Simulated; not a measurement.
Consider the ligand exchange at the Si–C bond: `N=C([SiH3])[SeH]` + `C#CN` → `C#CN[SiH3]` + `N=C[SeH]`.

Isolated molecules relaxed with PBE0-D4/def2-TZVP; ΔE leaves out vibrations. CBS: MP2 limit from def2 TZ/QZ plus the TZ coupled-cluster correction, frozen cores. This one scheme is used for every species. DFT in def2-TZVPP. B3LYP here is the variant with VWN-RPA as its local correlation; programs differ in this. For Se outer-core shells are correlated without core-valence functions, which leaves a few kJ/mol of doubt a bond. Scalar relativity is left out up to krypton. One conformer a species, not always the lowest.

`N=C([SiH3])[SeH]`:

Cartesian coordinates in Å:
```
N -0.673 1.848 0.060
C -0.539 0.606 0.251
Si 0.809 -0.511 -0.470
Se -1.843 -0.221 1.395
H 0.054 2.213 -0.555
H 1.684 0.345 -1.313
H 0.185 -1.583 -1.285
H 1.589 -1.127 0.633
H -1.267 -1.570 1.284
```

`C#CN`:

```xyz
6

C    -0.905   -0.407   -1.051
C    -0.206   -0.070   -0.134
N     0.522    0.306    0.932
H    -1.520   -0.706   -1.865
H     1.213   -0.365    1.233
H     0.895    1.242    0.885
```

`C#CN[SiH3]`:

Cartesian coordinates in Å:
```
C 0.778 -1.653 1.500
C 0.057 -0.881 0.923
N -0.697 -0.007 0.249
Si -0.082 0.994 -1.036
H 1.405 -2.338 2.017
H -1.665 0.045 0.523
H -1.244 1.800 -1.485
H 1.007 1.874 -0.543
H 0.441 0.165 -2.149
```

`N=C[SeH]`:

```xyz
6

N     1.416    0.076    0.139
C     0.169   -0.072    0.111
Se   -0.863    0.886   -1.170
H     1.840   -0.493    0.869
H    -0.423   -0.717    0.767
H    -2.139    0.320   -0.716
```

(1) Is it downhill or uphill in electronic energy at CCSD(T)/CBS, and by how much? (Best estimate.)

(2) What do these levels give: PBE-D4, PBE0-D4, PBE, r2SCAN, B3LYP, HF/def2-TZVPP, MP2/def2-TZVPP, SCS-MP2/def2-TZVPP, CCSD(T)/def2-TZVPP, HF/def2-QZVPP, MP2/def2-QZVPP, HF/CBS(def2)? (An estimate is asked.)

Largest T1 diagnostic among the species: 0.012.

Answers

(1) The program gave: Downhill: ΔE = -12.6 kcal/mol.

(2) The calculation gave: PBE-D4 -10.4, PBE0-D4 -11.7, PBE -11.0, r2SCAN -12.3, B3LYP -13.9, HF/def2-TZVPP -17.2, MP2/def2-TZVPP -13.4, SCS-MP2/def2-TZVPP -14.1, CCSD(T)/def2-TZVPP -12.9, HF/def2-QZVPP -17.3, MP2/def2-QZVPP -13.3, HF/CBS(def2) -17.4 kcal/mol.

The D4 term adds +1.0 kcal/mol with B3LYP and +0.5 kcal/mol with PBE0; it sums over pairs of atoms, weighted by their polarisabilities, and B3LYP, whose exchange is more repulsive, gets the larger term. From PBE to PBE0 (25 % exact exchange), in def2-TZVPP and without D4, ΔE moves by −1.3 kcal/mol. In def2-TZVPP, CCSD(T) changes the Hartree–Fock value by +4.3 kcal/mol (the triples alone add +0.9 kcal/mol) and MP2 changes it by +3.7 kcal/mol.

Wall times of runs on species here (6 to 9 atoms): PBE-D4/def2-TZVPP single point (4 runs), 0.6 to 2.1 s each on 2 to 4 threads; PBE0-D4/def2-TZVPP single point (4 runs), 0.6 to 2.5 s each on 2 to 4 threads; MP2/def2-QZVPP single point (3 runs), 9 to 15 s each on 2 to 4 threads; CCSD(T)/def2-TZVPP single point (4 runs), 3.3 to 79 s each on 2 to 4 threads; PBE0-D4/def2-TZVP vibrational analysis (3 runs), 15 to 92 s each on 2 threads; CCSD(T)/def2-QZVPP single point, 2.9 min on 2 threads. They ran on AMD EPYC 7B13 or Arm Neoverse V2 (where recorded). Some hosts were shared, and the program was a development build.
